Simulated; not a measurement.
Ra, 88 electrons, occupied as [Rn] 7s1 7p1 (not the ground configuration). All-electron calculation, Dirac Kohn-Sham, PBE, spin-unpolarised, spherical densities, point nucleus; open shells fill j = l - 1/2 first. Program: a radial shooting solver on a logarithmic mesh with Libxc functionals.

Normalised radial functions P(r) = r R(r) (large component), r in bohr:

```
   r/bohr * 6p1/2, o 7s1/2 (the largest magnitude, 0.845, reaches the edge; | marks zero, & curves that meet)
 0.002579                             |&
 0.003051                             |&
 0.003609                             |&
  0.00427                             |&
 0.005051                             |&
 0.005975                             |o*
 0.007068                             |o*
 0.008361                             |o*
  0.00989                             |o *
   0.0117                             |o *
  0.01384                             o   *
  0.01637                             o   *
  0.01937                             o   *
  0.02291                            o|    *
   0.0271                            o|    *
  0.03206                           o |    *
  0.03792                           o |   *
  0.04486                           o |  *
  0.05307                            o|*
  0.06277                            *o
  0.07426                         *   |o
  0.08784                       *     | o
   0.1039                      *      | o
   0.1219                       *     | o
   0.1442                          *  | o
   0.1706                             o*
   0.2019                           o |    *
   0.2388                          o  |        *
   0.2825                          o  |        *
   0.3341                           o |     *
   0.3953                            *o
   0.4676                     *       |  o
   0.5531                *            |    o
   0.6543               *             |    o
    0.774                    *        | o
   0.9156                           o *
    1.083                       o     |          *
    1.281                     o       |                    *
    1.516                      o      |                         *
    1.793                         o   |                          *
    2.121                             | o                     *
    2.509                             |       o         *
    2.968                             |           *o
    3.511                             |      *        o
    4.153                             |  *             o
    4.912                             |*              o
    5.811                             |*           o
    6.874                             *        o
    8.132                             *    o
    9.619                             *  o
    11.38                             *o
    13.46                             &
    15.92                             &
    18.84                             &
    22.28                             &
```

6p1/2: eigenvalue -21.764 eV, 4 radial nodes at r = 0.0564, 0.166, 0.391, 0.909 bohr, <r> = 1.91 bohr, 90 % of the charge inside 2.77 bohr. 7s1/2: eigenvalue -3.840 eV, 6 radial nodes at r = 0.0166, 0.0678, 0.174, 0.385, 0.837, 2.00 bohr, <r> = 4.67 bohr, 90 % of the charge inside 6.82 bohr.

Cost: the calculation behind this took 0.26 s of wall time on one thread (processor not recorded).
